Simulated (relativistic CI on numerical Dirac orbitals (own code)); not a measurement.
**Electric-dipole transitions in Cf⁶¹⁺**

Computed by Dirac-Coulomb-Breit CI, orbitals from a KLI potential per configuration, model QED (radiative potential, 1s self-energy scaled to tabulated hydrogen-like ionisation energies), unscaled Slater integrals (own radial code, finite nucleus).

Configurations in the expansion (outside the closed core [Ar] 3d10): 4s2.4p6.4d, 4s2.4p6.4f, 4s2.4p5.4d2, 4s2.4p5.4d.4f, 4s.4p6.4d2, 4s.4p6.4d.4f, 4s2.4p6.5s, 4s2.4p6.5p, 4p6.4d3, 4p5.4d4, 4p5.4d3.4f, 4s.4p6.4f2, 4s.4p5.4f3, 4p6.4f3. Double excitations out of closed p, d and f shells are left out; levels of such configurations are missing from the list, as are those of other unlisted configurations, and high levels can miss mixing partners.

```
λ vac (nm)                       Lower                        Upper   A (s⁻¹)  E lower (10³ cm⁻¹)  E upper (10³ cm⁻¹)
    1.7401     4s2.4p6.4f 2F°_7/2 [23]   4s2.4p5.4d.4f 2D_5/2 [155]  1.05e+13              3219.2              8965.9
    1.7461       4s2.4p6.4d 2D_3/2 [1]     4s2.4p5.4d2 2D°_3/2 [71]  2.14e+13                 0.0              5726.9
    1.7565     4s2.4p6.4f 2F°_7/2 [23]   4s2.4p5.4d.4f 2G_9/2 [154]  8.72e+12              3219.2              8912.4
    1.7577       4s2.4p6.4d 2D_5/2 [2]    4s2.4p5.4d2 2P°_3/2 [118]  1.37e+13               676.6              6365.9
    1.7595     4s2.4p6.4f 2F°_7/2 [23]   4s2.4p5.4d.4f 2F_7/2 [153]  9.89e+12              3219.2              8902.8
    1.7640       4s2.4p6.4d 2D_5/2 [2]    4s2.4p5.4d2 2F°_7/2 [117]  1.36e+13               676.6              6345.6
    1.7645       4s2.4p6.4d 2D_3/2 [1]     4s2.4p5.4d2 2P°_1/2 [66]  1.02e+13                 0.0              5667.2
    1.7706       4s2.4p6.4d 2D_5/2 [2]    4s2.4p5.4d2 2D°_5/2 [116]  1.44e+13               676.6              6324.3
    1.8378       4s2.4p6.4d 2D_3/2 [1]     4s2.4p5.4d2 4G°_5/2 [65]  3.71e+12                 0.0              5441.2
    1.9874     4s2.4p5.4d2 4F°_5/2 [5]      4s.4p6.4d2 4F_5/2 [125]  3.81e+12              2009.1              7040.9
    1.9899     4s2.4p5.4d2 4D°_3/2 [3]      4s.4p6.4d2 4F_3/2 [124]  5.44e+12              1963.0              6988.4
    1.9909   4s2.4p5.4d2 2H°_11/2 [13]      4s.4p6.4d2 2G_9/2 [130]  7.06e+12              2693.1              7716.0
    1.9913  4s2.4p5.4d.4f 4I_13/2 [52]  4s.4p6.4d.4f 4H°_11/2 [192]  7.30e+12              5268.6             10290.3
    1.9918  4s2.4p5.4d.4f 2I_11/2 [35]   4s.4p6.4d.4f 4H°_9/2 [181]  7.32e+12              4989.2             10009.6
    1.9923     4s2.4p5.4d2 2G°_7/2 [6]      4s.4p6.4d2 4F_5/2 [125]  8.15e+12              2021.5              7040.9
    1.9991    4s2.4p5.4d2 4F°_7/2 [10]      4s.4p6.4d2 4F_5/2 [128]  5.56e+12              2650.1              7652.3
    1.9993     4s2.4p5.4d2 4D°_1/2 [4]      4s.4p6.4d2 4F_3/2 [124]  3.82e+12              1986.7              6988.4
    2.0010     4s2.4p5.4d2 2P°_3/2 [7]      4s.4p6.4d2 4P_1/2 [126]  1.22e+13              2129.7              7127.2
    2.0023     4s2.4p5.4d2 4G°_9/2 [9]      4s.4p6.4d2 4F_7/2 [127]  7.11e+12              2637.6              7632.0
    2.0043   4s2.4p5.4d2 4G°_11/2 [25]      4s.4p6.4d2 4F_9/2 [135]  6.91e+12              3310.1              8299.5
    2.0083     4s2.4p5.4d2 4F°_5/2 [5]      4s.4p6.4d2 4F_3/2 [124]  4.47e+12              2009.1              6988.4
    2.0306    4s2.4p5.4d2 2G°_9/2 [19]      4s.4p6.4d2 2G_9/2 [130]  3.65e+12              2791.3              7716.0
    3.0933       4s2.4p6.4d 2D_3/2 [1]      4s2.4p6.4f 2F°_5/2 [24]  4.57e+12                 0.0              3232.8
    3.1767     4s2.4p5.4d2 4F°_5/2 [5]    4s2.4p5.4d.4f 4G_7/2 [45]  1.61e+12              2009.1              5157.1
    3.1879     4s2.4p5.4d2 4D°_3/2 [3]    4s2.4p5.4d.4f 4F_5/2 [43]  1.38e+12              1963.0              5099.8
    3.2027     4s2.4p5.4d2 2G°_7/2 [6]    4s2.4p5.4d.4f 2H_9/2 [44]  2.07e+12              2021.5              5143.9
    3.2264     4s2.4p5.4d2 4D°_1/2 [4]    4s2.4p5.4d.4f 4F_3/2 [42]  1.52e+12              1986.7              5086.1
    3.2306    4s2.4p5.4d2 2G°_9/2 [19]   4s2.4p5.4d.4f 2H_11/2 [87]  1.69e+12              2791.3              5886.7
    3.2391     4s2.4p5.4d2 2P°_3/2 [7]    4s2.4p5.4d.4f 2D_5/2 [48]  1.26e+12              2129.7              5217.0
    3.2419   4s2.4p5.4d2 2H°_11/2 [13]   4s2.4p5.4d.4f 2I_13/2 [76]  1.81e+12              2693.1              5777.7
    3.2459    4s2.4p5.4d2 2F°_7/2 [16]    4s2.4p5.4d.4f 2G_9/2 [81]  1.20e+12              2760.3              5841.1
    3.2471     4s2.4p5.4d2 4G°_9/2 [9]   4s2.4p5.4d.4f 4H_11/2 [70]  1.18e+12              2637.6              5717.3
    3.2550    4s2.4p5.4d2 2G°_7/2 [14]    4s2.4p5.4d.4f 2H_9/2 [75]  1.29e+12              2700.9              5773.1
    3.2773     4s2.4p6.4f 2F°_7/2 [23]   4s2.4p5.4d.4f 2F_7/2 [114]  2.17e+12              3219.2              6270.5
    3.3174       4s2.4p6.4d 2D_3/2 [1]     4s2.4p5.4d2 2P°_1/2 [22]  3.28e+12                 0.0              3014.4
    3.3235       4s2.4p6.4d 2D_5/2 [2]     4s2.4p5.4d2 2D°_5/2 [33]  3.80e+12               676.6              3685.5
    3.3504       4s2.4p6.4d 2D_5/2 [2]     4s2.4p5.4d2 2P°_3/2 [32]  2.82e+12               676.6              3661.3
    3.3959       4s2.4p6.4d 2D_3/2 [1]     4s2.4p5.4d2 2D°_3/2 [21]  2.66e+12                 0.0              2944.7
    3.4426       4s2.4p6.4d 2D_5/2 [2]     4s2.4p5.4d2 2F°_7/2 [31]  2.16e+12               676.6              3581.4
    3.5236       4s2.4p6.4d 2D_3/2 [1]     4s2.4p5.4d2 2F°_5/2 [20]  5.78e+11                 0.0              2838.0
    3.5257     4s2.4p6.4f 2F°_5/2 [24]   4s2.4p5.4d.4f 2G_7/2 [100]  2.73e+12              3232.8              6069.1
    3.6862    4s2.4p5.4d2 4F°_9/2 [27]  4s2.4p5.4d.4f 2H_11/2 [104]  1.54e+12              3370.0              6082.8
    3.7023   4s2.4p5.4d2 4G°_11/2 [25]   4s2.4p5.4d.4f 4H_13/2 [96]  1.54e+12              3310.1              6011.1
    3.7600    4s2.4p5.4d2 2F°_7/2 [31]   4s2.4p5.4d.4f 2G_9/2 [113]  2.11e+12              3581.4              6240.9
    3.8465     4s2.4p5.4d2 4G°_9/2 [9]   4s2.4p5.4d.4f 2H_11/2 [50]  5.88e+11              2637.6              5237.4
```

Terms are leading LS components. Brackets give the number of a level in order of energy, since labels repeat. The list gives strong lines, with weight on those to low levels, without lines whose two gauges differ by over a factor of 2.5, among the lowest 200 of 2140 levels, so that lines to higher ones, which can be the strongest, are missing. Levels whose partners in the same complex of configurations lie outside the list can be far off, and so can their lines. Rates are taken at the computed energies, electric ones in the length gauge.

At this charge energies of transitions that change n are usually good to better than 1 %, and those within a shell (Δn = 0) to a few per cent.

LS names give the leading component of a level, which can be under half, so a name can repeat, a term be missing and a line seem to break the LS rules.

Run time: the calculation behind this took 2.6 s of wall time on one thread of Arm Neoverse N1. The host was shared with other jobs.
